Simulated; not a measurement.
The numbers below are computed, except where a source is named.
Q: These are the eigenvalues of the occupied orbitals of an atom or ion with whole-number occupations (hartree). Code: a radial shooting solver on a logarithmic mesh with Libxc functionals. Model: scalar-relativistic Kohn-Sham, LB94 model potential, spin-polarised, spherical densities, finite nucleus; Fermi nuclear charge, rms radius of each element as measured or else 0.836 A^(1/3) + 0.57 fm.

1s up: -5976.104
1s down: -5976.091
2s up: -1411.137
2s down: -1411.025
2p up: -1180.687
2p down: -1180.537
3s up: -556.2051
3s down: -555.8990
3p up: -491.0044
3p down: -490.6862

Which element is it, and in what charge state? The configuration may be excited. Open shells, if any, are filled with parallel spins first.

A: Z = 103, lawrencium, charge +86: Lr86+ in [Ne] 3s2 3p5. The list shows which subshells hold electrons but not how many an open one holds; the 1s level, -5976.1 hartree, gives Z - s = 109.3 by -(Z - s)^2/2, which with screening and relativity narrows Z to a few neighbours, and the depths of the outer levels then fix element, charge and occupations together.

Timing: the run behind this took 0.15 s on one thread (processor not recorded).
